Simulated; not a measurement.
Species: SbBr (charge 0, triplet). SMILES: [Br][Sb]
Geometry: optimised at B3LYP-D3(BJ)/def2-TZVP.

Property: vertical ionisation energy (to the doublet state of charge +1; each state is the SCF solution reached for its spin), in eV. Conventions: valence correlation only, UHF/UKS for unpaired electrons, spin-orbit terms neglected. The frozen core is the preceding noble-gas configuration, with the filled d and f shells of earlier blocks. In def2 rows, elements after Kr have scalar-relativistic effective core potentials. Basis-set limits of correlation are two-point, X^-3; Hartree-Fock from the larger set.

| level | program | vertical ionisation energy (eV) |
|---|---|---|
| SVWN5/def2-TZVPD | unnamed code | 8.48 |
| PBE/def2-TZVPD | unnamed code | 8.35 |

Question: Estimate the value at CCSD(T)/CBS(def2-TZVPPD,def2-QZVPPD) as computed with an electronic-structure code.

Answer: 8.61 eV, so PBE/def2-TZVPD differs from it by -0.26 eV.
